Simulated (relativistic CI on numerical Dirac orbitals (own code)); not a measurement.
**Forbidden lines of Mc45+**

Computed by Dirac-Coulomb-Breit CI, orbitals from a KLI potential per configuration, a model potential for QED, unscaled Slater integrals (own radial code, finite nucleus).

CI space (outside the closed core [Kr] 4d10 4f14): 5s2 5p6 5d2, 5s2 5p6 5d 5f, 5s2 5p5 5d3, 5s2 5p6 5d 5g, 5s2 5p6 5d 6s, 5s2 5p5 5d2 5f, 5s 5p6 5d3, 5s2 5p6 5f 6s, 5s2 5p5 5d2 5g, 5s2 5p6 5d 6p, 5s 5p6 5d2 5f, 5s2 5p6 5f 5g, 5s2 5p6 5f2, 5s2 5p5 5f3, 5s2 5p6 6s2, 5s2 5p5 5f 6s2. Double excitations out of closed p, d and f shells are left out; levels of such configurations are missing from the list, as are those of other unlisted configurations, and high levels can miss mixing partners. These lack a partner that the ground configuration has and come out too high: 5s2 5p5 5d2 5g, 5s 5p6 5d2 5f.

| λ vac (Å) | Lower | Upper | Type | A (s⁻¹) | E lower (eV) | E upper (eV) |
| --- | --- | --- | --- | --- | --- | --- |
| 33.047 | 5s2 5p6 5d2 3F_3 [3] | 5s2 5p6 5d 6s 1D_2 [105] | E2 | 1.45e+08 | 47.252 | 422.433 |
| 33.204 | 5s2 5p6 5d2 3F_3 [3] | 5s2 5p6 5d 6s 3D_3 [104] | E2 | 1.64e+08 | 47.252 | 420.653 |
| 33.256 | 5s2 5p6 5d2 3F_2 [1] | 5s2 5p6 5d 6s 3D_2 [103] | E2 | 3.60e+08 | 0.000 | 372.815 |
| 33.347 | 5s2 5p6 5d2 3F_2 [1] | 5s2 5p6 5d 6s 3D_1 [102] | E2 | 2.92e+08 | 0.000 | 371.802 |
| 33.355 | 5s2 5p6 5d2 3P_2 [4] | 5s2 5p6 5d 6s 1D_2 [105] | E2 | 6.09e+07 | 50.721 | 422.433 |
| 33.493 | 5s2 5p6 5d2 1G_4 [6] | 5s2 5p6 5d 6s 1D_2 [105] | E2 | 3.00e+08 | 52.254 | 422.433 |
| 33.515 | 5s2 5p6 5d2 3P_2 [4] | 5s2 5p6 5d 6s 3D_3 [104] | E2 | 1.42e+08 | 50.721 | 420.653 |
| 33.633 | 5s2 5p6 5d2 3P_1 [5] | 5s2 5p6 5d 6s 3D_3 [104] | E2 | 9.88e+07 | 52.017 | 420.653 |
| 33.655 | 5s2 5p6 5d2 1G_4 [6] | 5s2 5p6 5d 6s 3D_3 [104] | E2 | 1.38e+08 | 52.254 | 420.653 |
| 33.994 | 5s2 5p6 5d2 3P_0 [2] | 5s2 5p6 5d 6s 3D_2 [103] | E2 | 9.52e+07 | 8.094 | 372.815 |
| 38.083 | 5s2 5p6 5d2 3F_3 [3] | 5s2 5p6 5d 6s 3D_2 [103] | E2 | 1.48e+08 | 47.252 | 372.815 |
| 38.138 | 5s2 5p6 5d2 3F_4 [7] | 5s2 5p6 5d 6s 1D_2 [105] | E2 | 2.25e+08 | 97.342 | 422.433 |
| 38.202 | 5s2 5p6 5d2 3F_3 [3] | 5s2 5p6 5d 6s 3D_1 [102] | E2 | 1.56e+08 | 47.252 | 371.802 |
| 38.348 | 5s2 5p6 5d2 3F_4 [7] | 5s2 5p6 5d 6s 3D_3 [104] | E2 | 2.66e+08 | 97.342 | 420.653 |
| 38.477 | 5s2 5p6 5d2 1D_2 [8] | 5s2 5p6 5d 6s 1D_2 [105] | E2 | 2.47e+08 | 100.206 | 422.433 |
| 38.493 | 5s2 5p6 5d2 3P_2 [4] | 5s2 5p6 5d 6s 3D_2 [103] | E2 | 5.12e+07 | 50.721 | 372.815 |
| 38.615 | 5s2 5p6 5d2 3P_2 [4] | 5s2 5p6 5d 6s 3D_1 [102] | E2 | 1.72e+08 | 50.721 | 371.802 |
| 38.677 | 5s2 5p6 5d2 1G_4 [6] | 5s2 5p6 5d 6s 3D_2 [103] | E2 | 2.73e+08 | 52.254 | 372.815 |
| 38.691 | 5s2 5p6 5d2 1D_2 [8] | 5s2 5p6 5d 6s 3D_3 [104] | E2 | 4.54e+07 | 100.206 | 420.653 |
| 38.771 | 5s2 5p6 5d2 3P_1 [5] | 5s2 5p6 5d 6s 3D_1 [102] | E2 | 1.38e+08 | 52.017 | 371.802 |
| 39.530 | 5s2 5p6 5d2 1S_0 [9] | 5s2 5p6 5d 6s 1D_2 [105] | E2 | 5.41e+07 | 108.786 | 422.433 |
| 244.44 | 5s2 5p6 5d2 3F_2 [1] | 5s2 5p6 5d2 3P_2 [4] | M1 | 4.57e+05 | 0.000 | 50.721 |
| 247.52 | 5s2 5p6 5d2 3F_3 [3] | 5s2 5p6 5d2 3F_4 [7] | M1 | 9.89e+05 | 47.252 | 97.342 |
| 249.07 | 5s2 5p5 5d3 5G°_5 [39] | 5s2 5p5 5d3 3H°_6 [78] | M1 | 7.31e+05 | 271.120 | 320.899 |
| 250.55 | 5s2 5p6 5d2 3P_2 [4] | 5s2 5p6 5d2 1D_2 [8] | M1 | 7.97e+05 | 50.721 | 100.206 |
| 255.54 | 5s2 5p5 5d3 3H°_6 [23] | 5s2 5p5 5d3 3I°_7 [45] | M1 | 3.54e+05 | 227.507 | 276.026 |
| 259.97 | 5s2 5p5 5d3 5G°_6 [40] | 5s2 5p5 5d3 3H°_6 [78] | M1 | 6.99e+05 | 273.208 | 320.899 |
| 262.39 | 5s2 5p6 5d2 3F_2 [1] | 5s2 5p6 5d2 3F_3 [3] | M1 | 9.90e+05 | 0.000 | 47.252 |
| 271.29 | 5s2 5p5 5d3 3H°_6 [23] | 5s2 5p5 5d3 5G°_6 [40] | M1 | 5.97e+05 | 227.507 | 273.208 |
| 274.98 | 5s2 5p6 5d2 1G_4 [6] | 5s2 5p6 5d2 3F_4 [7] | M1 | 2.98e+05 | 52.254 | 97.342 |

Terms are leading LS components. Brackets give the number of a level in order of energy, since labels repeat. The list gives strong lines, with weight on those to low levels, among the lowest 200 of 1665 levels, so that lines to higher ones, which can be the strongest, are missing. Levels whose partners in the same complex of configurations lie outside the list can be far off, and so can their lines. Rates are taken at the computed energies, electric ones in the length gauge.

At this charge energies of transitions that change n are usually good to better than 1 %, and those within a shell (Δn = 0) to a few per cent.

LS names give the leading component of a level, which can be under half, so a name can repeat, a term be missing and a line seem to break the LS rules.

The run behind this needed 1.7 s on one thread of Arm Neoverse V2. The host was shared, so the time is rough.
